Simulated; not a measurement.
Results of a calculation; reference values are marked as such.
Species: Ca III. Configuration: [Ne] 3s1.75 3p6 4s0.25 (fractional occupations, a model configuration). Code: a radial shooting solver on a logarithmic mesh with Libxc functionals. Model: Dirac Kohn-Sham, PBE, spin-unpolarised, spherical densities, finite nucleus; Fermi nuclear charge, rms radius 3.4776 fm.

Normalised radial functions P(r) = r R(r) (large component), r in bohr:

| r | 2p1/2 | 3p3/2 |
|---|---|---|
| 0.01075 | 0.0287 | 0.0090 |
| 0.01591 | 0.0582 | 0.0188 |
| 0.02373 | 0.1176 | 0.0386 |
| 0.03512 | 0.2273 | 0.0755 |
| 0.05239 | 0.4242 | 0.1416 |
| 0.07754 | 0.7284 | 0.2427 |
| 0.1157 | 1.1400 | 0.3733 |
| 0.1712 | 1.5332 | 0.4745 |
| 0.2554 | 1.6930 | 0.4327 |
| 0.3779 | 1.4169 | 0.1288 |
| 0.5638 | 0.8018 | -0.4146 |
| 0.8344 | 0.2727 | -0.8787 |
| 1.245 | 0.0430 | -0.9123 |
| 1.842 | 0.0025 | -0.5452 |
| 2.748 | 0.0000 | -0.1738 |
| 4.067 | 0.0000 | -0.0253 |
| 6.068 | 0.0000 | -0.0011 |
| 8.98 | 0.0000 | 0.0000 |

2p1/2: eigenvalue -355.40 eV, 0 radial nodes, <r> = 0.326 bohr, 90 % of the charge inside 0.538 bohr. 3p3/2: eigenvalue -44.852 eV, 1 radial node at r = 0.420 bohr, <r> = 1.25 bohr, 90 % of the charge inside 1.92 bohr.

Cost: the run behind this took 0.07 s (wall time) on one thread (processor not recorded).
